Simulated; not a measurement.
The mean radii <r> (bohr) of the occupied orbitals of an atom or ion are listed with their occupations. Method: Dirac Kohn-Sham, LB94 model potential, spin-unpolarised, spherical densities, finite nucleus; Fermi nuclear charge, rms radius of each element as measured or else 0.836 A^(1/3) + 0.57 fm; computed with a radial shooting solver on a logarithmic mesh with Libxc functionals.

| orbital | occ. | <r> |
|---|---|---|
| 1s1/2 | 2 | 0.01479 |
| 2s1/2 | 2 | 0.06137 |
| 2p1/2 | 2 | 0.04998 |
| 2p3/2 | 4 | 0.05954 |
| 3s1/2 | 2 | 0.1584 |
| 3p1/2 | 2 | 0.1490 |
| 3p3/2 | 4 | 0.1655 |
| 3d3/2 | 4 | 0.1431 |
| 3d5/2 | 6 | 0.1481 |
| 4s1/2 | 2 | 0.3246 |
| 4p1/2 | 2 | 0.3203 |
| 4p3/2 | 4 | 0.3465 |
| 4d3/2 | 4 | 0.3343 |
| 4d5/2 | 2 | 0.3415 |

Name the element and its charge. Open shells, if any, fill j = l - 1/2 first.

Answer. Z = 87, francium, charge +45: Fr45+ in [Kr] 4d6. The 1s radius gives Z: for a bare nucleus <r> = (2 gamma + 1)/(2Z) with gamma = sqrt(1 - (Z/c)^2), 0.01463 bohr for Z = 87, and screening makes it slightly larger (0.01479 here). The occupations add up to 42, and the charge is Z minus that.

Run time: the run behind this took 0.16 s of wall time on one thread (processor not recorded).
